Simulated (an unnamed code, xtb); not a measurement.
One start relaxed at several levels (xtb for GFN2-xTB, else the unnamed code in def2-TZVP; the unnamed code runs restricted): VO2F, start shape: T-shaped, trans O/O.

```xyz
4

V      0.0292    -0.4075     0.3740
O      0.6719     0.9548     1.8079
O     -0.6134    -1.7697    -1.0598
F     -0.0877     1.2225    -1.1222
```
Charge 0, spin multiplicity 1.

Bonds are judged by distance (1.2 times the sum of covalent radii, 1.32 for bridging hydrogen, 1.5 where pieces are held stiffly; atoms across a flat four-ring of two O, N, S or halogen bridges, and doubly bridged s-block atoms, are not joined).

```csv
level,first stationary point,lowering from it (kcal/mol),final structure,point group,F–V bonds (Å),O–V bonds (Å),lowest mode (cm⁻¹),"rough cost (core-s, shared machine)"
GFN2-xTB,minimum,0.0,"same bonds, pyramidal, angles summing to 323°",Cs,1.650,1.527,270,-
PBE0-D3(BJ),minimum,0.0,…,Cs,…,…,…,200
```

Q: Estimate the withheld PBE0-D3(BJ) entries.

A: 
- PBE0-D3(BJ), final structure: same bonds, pyramidal, angles summing to 349°
- PBE0-D3(BJ), F–V bonds (Å): 1.755
- PBE0-D3(BJ), O–V bonds (Å): 1.570
- PBE0-D3(BJ), lowest mode (cm⁻¹): 144

The run left the plane of its flat start without a push: numerical noise or an electronic solution of lower symmetry broke it.
